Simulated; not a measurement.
C₁₄H₁₈F₆MnO₆⁻, that is Mn(dme)(tfac)2 with one electron more. Charge -1, multiplicity 7. Geometry PBE-D4/def2-SVP, that of the neutral sextet; atoms count from 1.

```xyz
45

Mn   -0.4121    0.3148    0.0416
O    -2.4299    1.3337   -0.2907
C    -2.6842    2.6576    0.1778
C    -2.8302    1.0774   -1.6453
C    -1.7494    1.5534   -2.6114
O    -0.4873    1.0179   -2.2132
C     0.1165    0.0939   -3.1242
H    -3.7795    2.8292    0.2676
H    -2.2457    3.4297   -0.4923
H    -2.1949    2.7444    1.1639
H    -2.9455   -0.0217   -1.7148
H    -3.8060    1.5680   -1.8604
H    -2.0098    1.2463   -3.6475
H    -1.6657    2.6634   -2.6040
H     0.2929    0.5794   -4.1091
H    -0.5046   -0.8182   -3.2469
H     1.0853   -0.1921   -2.6743
O    -0.1828   -0.8862    1.7569
C     0.0566   -2.1337    1.7429
C     0.8692   -2.6897    2.8903
C    -0.3546   -3.0184    0.6962
C    -1.0060   -2.5807   -0.4609
C    -1.4299   -3.6154   -1.5183
F    -2.7678   -3.5620   -1.7149
F    -1.1119   -4.8864   -1.1915
F    -0.8386   -3.3410   -2.7104
O    -1.3140   -1.3844   -0.7882
H     0.6241   -2.1467    3.8230
H     1.9412   -2.4999    2.6672
H     0.7333   -3.7786    3.0300
H    -0.1367   -4.0887    0.7957
O     0.1668    2.0182    1.0907
C     1.2810    2.1528    1.6965
C     1.3236    3.1886    2.7988
C     2.4533    1.3931    1.4211
C     2.5277    0.3872    0.4429
C     3.8306   -0.4294    0.3304
F     3.6251   -1.6801    0.8242
F     4.8661    0.1091    1.0142
F     4.2077   -0.5592   -0.9566
O     1.6242    0.0029   -0.3642
H     0.6664    2.8541    3.6292
H     0.9029    4.1437    2.4247
H     2.3407    3.3611    3.1960
H     3.3520    1.5926    2.0172
```

Single mean-field runs in def2-TZVP are fitted with def2-universal-jkfit. The highest occupied level of the charge -1 septet lies above zero (up to 0.99 eV). By energy differences its removal costs 0.36 eV (vertical, to the charge 0 sextet, at PBE0-D4/def2-TZVP); self-interaction error and the lack of diffuse functions both raise the level. At PBE0-D4/def2-TZVP a quintet of charge -1 lies 0.10 eV below the septet at the same geometry. That quintet is doubtful there (⟨S²⟩ 6.91, where a pure state has 6.00).

(1) Estimate the Mulliken populations of the heavy atoms from the PBE0/def2-TZVP orbitals of the program.

(2) Where does the spin sit?

(3) And the Mayer bond orders between bonded heavy atoms (over 0.3)?

Answers

(1) 
| atom | charge (e) | spin (α − β) | d electrons |
| --- | --- | --- | --- |
| Mn1 | 0.88 | 4.90 | 5.30 |
| O2 | -0.28 | -0.01 | – |
| C3 | -0.22 | 0.01 | – |
| C4 | -0.04 | 0.00 | – |
| C5 | -0.07 | 0.00 | – |
| O6 | -0.25 | -0.01 | – |
| C7 | -0.25 | 0.00 | – |
| O18 | -0.50 | 0.07 | – |
| C19 | 0.38 | 0.19 | – |
| C20 | -0.40 | -0.01 | – |
| C21 | -0.44 | -0.09 | – |
| C22 | 0.28 | 0.21 | – |
| C23 | 0.43 | 0.02 | – |
| F24 | -0.19 | 0.00 | – |
| F25 | -0.18 | 0.00 | – |
| F26 | -0.19 | 0.00 | – |
| O27 | -0.58 | 0.05 | – |
| O32 | -0.56 | 0.07 | – |
| C33 | 0.41 | 0.28 | – |
| C34 | -0.41 | -0.03 | – |
| C35 | -0.43 | -0.13 | – |
| C36 | 0.25 | 0.27 | – |
| C37 | 0.42 | 0.02 | – |
| F38 | -0.18 | 0.01 | – |
| F39 | -0.19 | 0.00 | – |
| F40 | -0.18 | 0.00 | – |
| O41 | -0.57 | 0.10 | – |
Mulliken values and Mayer orders depend strongly on the basis.

(2) Summed by element: Mn 4.90, O 0.26, C 0.74, H 0.09, F 0.01, of 6 unpaired in all. Largest on single atoms: Mn1 4.90, C33 0.28, C36 0.27.

(3) Mn1–O18 0.35 (2.11 Å); Mn1–O27 0.33 (2.10 Å); Mn1–O32 0.39 (2.08 Å); Mn1–O41 0.36 (2.10 Å); O2–C3 0.94 (1.43 Å); O2–C4 0.91 (1.44 Å); C4–C5 1.04 (1.53 Å); C5–O6 0.97 (1.43 Å); O6–C7 0.92 (1.43 Å); O18–C19 1.47 (1.27 Å); C19–C20 0.98 (1.51 Å); C19–C21 1.26 (1.43 Å); C21–C22 1.41 (1.40 Å); C22–C23 1.06 (1.54 Å); C22–O27 1.30 (1.28 Å); C23–F24 1.12 (1.35 Å); C23–F25 1.12 (1.35 Å); C23–F26 1.11 (1.36 Å); O32–C33 1.33 (1.28 Å); C33–C34 0.98 (1.51 Å); C33–C35 1.33 (1.42 Å); C35–C36 1.36 (1.41 Å); C36–C37 1.07 (1.54 Å); C36–O41 1.29 (1.27 Å); C37–F38 1.12 (1.36 Å); C37–F39 1.11 (1.35 Å); C37–F40 1.14 (1.35 Å).
